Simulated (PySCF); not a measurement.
H4N2Zn, singlet, geometry from GFN2-xTB (such geometries of metal compounds can be far from the true shape).

Input for PySCF:
```python
from pyscf import gto, scf, dft, tdscf

mol = gto.M(
    atom='''
Zn    0.006582    0.146942    0.063914
N     1.151653    0.235476   -1.365862
H     1.938844   -0.397383   -1.318310
H     1.519156    1.119459   -1.685020
N    -1.188519   -0.770571    1.111702
H    -2.137879   -0.829503    0.769422
H    -1.259519   -0.555170    2.095613
''',
    basis='6-31g',
    charge=0,
    spin=0,
    verbose=4,
)

mf = dft.RKS(mol)
mf.xc = 'blyp'
mf.kernel()
td = mf.TDA()
td.nstates = 5
td.kernel()
td.analyze()
```

Question: What does this run give for the HOMO-LUMO gap, HOMO energy, excitation energies found, number of basis functions, total energy?

Answer: 
```
Item                                                Result
-------------------------  -------------------------------
HOMO-LUMO gap                                      3.55 eV
HOMO energy                                       -4.87 eV
excitation energies found  3.99, 4.16, 5.25, 5.40, 5.85 eV
number of basis functions                               53
total energy                                 -1890.9882 Eh
```

Question: Roughly what does it cost on one core?

Answer: about 14 core-seconds (a rough figure).
